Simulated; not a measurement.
`[OH][Al]([Br])[O][SiH3]` + `[SiH3]Br` → `[OH][Al]([Br])[Br]` + `[SiH3]O[SiH3]` at 500 K and 1 bar (redistribution).

Program: an electronic-structure code. Geometries: PBE0-D4/def2-TZVP. ΔE: electronic, gas phase. CBS: MP2 limit from def2 TZ/QZ plus the TZ coupled-cluster correction, frozen cores. For Br outer-core shells are correlated without core-valence functions, which leaves a few kJ/mol of doubt a bond. Scalar relativity is left out up to krypton. Each species was taken in one conformer, which may not be the lowest.

| species | CCSD(T)/CBS energy (Eh) | H − E (kJ/mol) | S (J/(mol·K)) |
| --- | --- | --- | --- |
| `[OH][Al]([Br])[O][SiH3]` | -3257.40041 | 169.6 | 474.1 |
| `[SiH3]Br` | -2864.23411 | 91.6 | 294.2 |
| `[OH][Al]([Br])[Br]` | -5464.62977 | 78.3 | 391.7 |
| `[SiH3]O[SiH3]` | -657.01000 | 183.5 | 386.0 |

H − E and S are ideal-gas, rigid-rotor, harmonic terms from PBE0-D4/def2-TZVP, for one conformer and one mirror image of each species. 1 Eh = 2625.50 kJ/mol, R = 8.31446 J/(mol·K).

Q: By hand: ΔE, ΔH, ΔS and ΔG.

A: ΔE = (-5464.62977) + (-657.01000) − (-3257.40041) − (-2864.23411) = -0.00525 Eh = -13.8 kJ/mol. Δ(H − E) = 78.3 + 183.5 − 169.6 − 91.6 = 0.6, so ΔH = -13.2 kJ/mol. ΔS = 391.7 + 386.0 − 474.1 − 294.2 = 9.4 J/(mol·K). ΔG = -13.2 − 500 × (9.4)/1000 = -17.9 kJ/mol.

Q: By hand: the equilibrium constant, and the temperature at which ΔG would vanish if ΔH and ΔS stayed fixed.

A: log₁₀ K = −ΔG/(RT ln 10) = 1.9. ΔH and −TΔS have one sign here, so there is no such temperature.

TΔS isn't small against ΔH here. A doubt of 5 kJ/mol in ΔE shifts log₁₀ K by 0.5 here. Other conformers and mirror images would add mixing entropy, several J/(mol·K) or more a flexible species. Modes under 60 cm⁻¹, often nearly free rotors, make the harmonic entropy too high. These are equilibria of isolated gas molecules and say nothing of rates. Largest T1 diagnostic: 0.011 (customary marks: 0.02 for closed shells, 0.045 for open ones).

ΔS is within the doubt of such terms, so its sign, and with it that verdict, could turn.

Wall times of runs on species here (5 to 9 atoms): PBE0-D4/def2-TZVP relaxation (4 runs), 5.5 to 92 s each; PBE0-D4/def2-TZVP vibrational analysis (4 runs), 20 s to 1.7 min each. They ran on 4 threads of Arm Neoverse V1 or Arm Neoverse V2 (where recorded). Some hosts were shared with other jobs. The program was a development build.
